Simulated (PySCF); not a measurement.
FeO, quintet (typed; the unrestricted solution is spin-contaminated), at a GFN2-xTB geometry (such geometries of metal compounds can be far from the true shape).

Input for PySCF:
```python
from pyscf import gto, scf, dft

mol = gto.M(
    atom='''
Fe   -0.000000   -0.000000   -0.376712
O     0.000000    0.000000    1.224313
''',
    basis='sto-3g',
    charge=0,
    spin=4,
    verbose=4,
)

mf = dft.UKS(mol)
mf.xc = 'pbe0'
mf.kernel()
mf.analyze()
```

Q: Estimate the dipole moment that PBE0/STO-3G in PySCF returns for this input.

A: 0.38 D

Q: What is the computed number of basis functions (PBE0/STO-3G)?

A: 23

The dipole moment belongs to the state on which the SCF converged. It has both δ orbitals of Fe singly occupied, so it isn't the known ⁵Δ ground state of FeO. The number of basis functions doesn't depend on the state.
